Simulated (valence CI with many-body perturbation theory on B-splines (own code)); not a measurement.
## Hyperfine factors and g values of Lv⁸³⁺

Computed by configuration interaction combined with many-body perturbation theory (CI+MBPT): five valence electrons over a frozen Dirac-Fock core [Ar] 3d10, a basis of 9 s, 9 p, 8 d, 6 f, 3 g, 1 h functions for each j, with the one-electron correlation potential Σ1 (screened to all orders), the two-electron term Σ2, the three-electron term Σ3, Breit, model QED; selected single and double excitations, second order for the rest (own B-spline code, finite nucleus).

No measured spectrum was set against this ion. As an estimate, large intervals hold to a few tenths of a per cent, small ones and those within an open d or f shell to about a per cent. Among the levels kept, up to 620 cm⁻¹ of a level comes from second order outside the variational space, and about a tenth of that is noise between levels of different J, which matters for small intervals. The start configuration was taken from a lighter ion of the sequence.

A/g_I is the dipole constant over the nuclear g factor μ/I (μ in nuclear magnetons, uniformly magnetised nucleus), B/Q the quadrupole constant per barn. Both hold the static response of the core; the bare values leave it out. Large factors of s and p1/2 electrons are usually good to 5 to 10 %; those of open d and f shells near neutrality can be off by tens of per cent, and small factors of p3/2, d and f electrons come from cancelling terms and can be off by a factor of two or in sign, in half-filled shells by more. B is blank for J = 1/2, where it vanishes, and for nearly pure S terms. Energies count from the lowest level.

Levels are named by their leading jj configuration (3d3/2^4 stands for four electrons in 3d with j = 3/2), which in mixed levels can hold well under half, so a name can repeat and another be missing. Letters in brackets count levels of one name in rising energy.

```
                             Level  E (eV)      g  A/g_I (MHz)  A/g_I bare  B/Q (MHz/b)  B/Q bare
        (4s^2 4p1/2^2 4p3/2) J=3/2     0.0  1.322       338000      324000       835000    817000
        (4s^2 4p1/2^2 4d3/2) J=3/2   315.4  0.781       185000      186000       162000    160000
        (4s^2 4p1/2^2 4d5/2) J=5/2   532.2  1.187        63400       64000       123000    119000
        (4s^2 4p1/2^2 4f5/2) J=5/2   865.1  0.842        34500       40700        26800     21400
        (4s^2 4p1/2^2 4f7/2) J=7/2   935.6  1.130        20500       22500        20400     10700
        (4s^2 4p1/2 4p3/2^2) J=3/2  1165.9  1.453     -2220000    -2180000        27300     26800
        (4s^2 4p1/2 4p3/2^2) J=5/2  1174.7  1.183      2900000     2830000         3430      3450
        (4s^2 4p1/2 4p3/2^2) J=1/2  1187.9  0.641     1.32e+07    1.29e+07                       
        (4s 4p1/2^2 4p3/2^2) J=5/2  1388.4  1.451      5790000     5650000        76600     75100
        (4s 4p1/2^2 4p3/2^2) J=1/2  1417.0  1.990     2.71e+07    2.65e+07                       
        (4s 4p1/2^2 4p3/2^2) J=3/2  1418.4  1.177     -4900000    -4790000       -49300    -48300
(4s^2 4p1/2 4p3/2 4d3/2) J=5/2 [a]  1478.2  0.956      2190000     2140000       -69600    -67500
(4s^2 4p1/2 4p3/2 4d3/2) J=3/2 [a]  1480.4  0.881      2070000     2030000      -491000   -480000
(4s^2 4p1/2 4p3/2 4d3/2) J=1/2 [a]  1480.6  0.188      5760000     5640000                       
    (4s^2 4p1/2 4p3/2 4d3/2) J=7/2  1488.2  1.000      2100000     2050000       987000    967000
(4s^2 4p1/2 4p3/2 4d3/2) J=5/2 [b]  1516.5  1.130      -864000     -845000       906000    888000
(4s^2 4p1/2 4p3/2 4d3/2) J=3/2 [b]  1520.8  1.177      -121000     -121000        70200     68000
(4s^2 4p1/2 4p3/2 4d3/2) J=1/2 [b]  1522.3  1.663      4180000     4070000                       
(4s^2 4p1/2 4p3/2 4d5/2) J=7/2 [a]  1680.1  1.301     -1280000    -1250000       898000    878000
    (4s^2 4p1/2 4p3/2 4d5/2) J=9/2  1690.5  1.171      1610000     1570000       952000    931000
(4s^2 4p1/2 4p3/2 4d5/2) J=3/2 [a]  1694.0  1.313     -2500000    -2440000      -345000   -338000
(4s^2 4p1/2 4p3/2 4d5/2) J=5/2 [a]  1697.6  1.095      2550000     2500000      -604000   -592000
(4s 4p1/2^2 4p3/2 4d3/2) J=5/2 [a]  1700.2  1.228      4370000     4260000       292000    286000
(4s 4p1/2^2 4p3/2 4d3/2) J=3/2 [a]  1701.1  1.227      1820000     1770000        21600     20500
(4s 4p1/2^2 4p3/2 4d3/2) J=1/2 [a]  1702.0  2.242     1.42e+07    1.39e+07                       
    (4s 4p1/2^2 4p3/2 4d3/2) J=7/2  1710.8  1.201      4210000     4100000       978000    959000
(4s^2 4p1/2 4p3/2 4d5/2) J=5/2 [b]  1713.3  1.296     -1510000    -1480000       -38700    -38100
(4s^2 4p1/2 4p3/2 4d5/2) J=7/2 [b]  1717.3  1.134      2000000     1950000       -92300    -90700
(4s^2 4p1/2 4p3/2 4d5/2) J=3/2 [b]  1722.3  0.935      4250000     4160000        85700     83700
    (4s^2 4p1/2 4p3/2 4d5/2) J=1/2  1723.9  1.218     -4380000    -4270000                       
(4s 4p1/2^2 4p3/2 4d3/2) J=3/2 [b]  1727.7  1.005      2350000     2300000      -444000   -435000
(4s 4p1/2^2 4p3/2 4d3/2) J=5/2 [b]  1734.7  0.926     -2180000    -2130000       566000    555000
(4s 4p1/2^2 4p3/2 4d3/2) J=1/2 [b]  1736.7  0.539      4810000     4710000                       
        (4s^2 4p1/2 4d3/2^2) J=5/2  1800.6  0.756      2680000     2620000        37100     36300
        (4s^2 4p1/2 4d3/2^2) J=1/2  1836.0  0.639     1.31e+07    1.28e+07                       
        (4s^2 4p1/2 4d3/2^2) J=3/2  1844.2  0.804     -2400000    -2340000       -16500    -16200
    (4s 4p1/2^2 4p3/2 4d5/2) J=9/2  1898.9  1.322      3240000     3160000       954000    933000
(4s 4p1/2^2 4p3/2 4d5/2) J=5/2 [a]  1917.4  1.355      5290000     5170000      -488000   -478000
(4s 4p1/2^2 4p3/2 4d5/2) J=7/2 [a]  1925.9  1.252      1220000     1190000       538000    526000
(4s 4p1/2^2 4p3/2 4d5/2) J=3/2 [a]  1929.1  1.106     -3590000    -3500000      -481000   -471000
```

Timing: the run behind this needed 3.7 min on one thread of Intel Xeon 6975P-C (Granite Rapids). The host was shared with other jobs, which can slow a run.
